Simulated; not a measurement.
All-electron atom: the protactinium ion Pa21+ in [Xe] 4f14 5d2 (the NIST ground configuration). Method: scalar-relativistic Kohn-Sham, PBE, spin-polarised, spherical densities, finite nucleus; open shells are filled with parallel spins first (spin-orbit coupling, left out, can overturn this in heavy ions); Fermi nuclear charge, rms radius 5.6995 fm; computed with a radial shooting solver on a logarithmic mesh with Libxc functionals.

Unscreened Slater integrals over Kohn-Sham orbitals (hartree). They are taken over the spin-up orbitals. Empty in this configuration: 6s.

integral      value
F0(5d,5d)    1.1325
F2(5d,5d)   0.60537
F4(5d,5d)   0.41865
F0(5d,5p)    1.1849
F2(5d,5p)   0.62973
G1(5d,5p)   0.79036
G3(5d,5p)   0.50430
F0(5d,5s)    1.2283
G2(5d,5s)   0.57315
F0(5d,4f)    1.4124
F2(5d,4f)   0.41947
F4(5d,4f)   0.21175
G1(5d,4f)   0.12325
G3(5d,4f)   0.13102
G5(5d,4f)   0.11019
F0(5d,6s)   0.88800
G2(5d,6s)   0.14864
F0(5p,5p)    1.2489
F2(5p,5p)   0.67688
F0(5p,5s)    1.3031
G1(5p,5s)   0.87200
F0(5p,4f)    1.5260
F2(5p,4f)   0.49616
G2(5p,4f)   0.15584
G4(5p,4f)   0.14407
F0(5p,6s)   0.90917
G1(5p,6s)  0.096819
F0(5s,5s)    1.3690
F0(5s,4f)    1.6431
G3(5s,4f)   0.19450
F0(5s,6s)   0.92740
G0(5s,6s)  0.063584
F0(4f,4f)    2.5472
F2(4f,4f)    1.3164
F4(4f,4f)   0.85063
F6(4f,4f)   0.61958
F0(4f,6s)    1.0168
G3(4f,6s)  0.051111
F0(6s,6s)   0.77844

Derived for the open shells (J is the average intra-shell exchange parameter used in DFT+U). 5d: Racah B = F2/49 - 5 F4/441 = 0.007608 hartree, C = 35 F4/441 = 0.03323 hartree, C/B = 4.37, F4/F2 = 0.692, J = (F2 + F4)/14 = 0.07314 hartree.

Time and hardware: the calculation behind this took 0.29 s on one thread (processor not recorded).
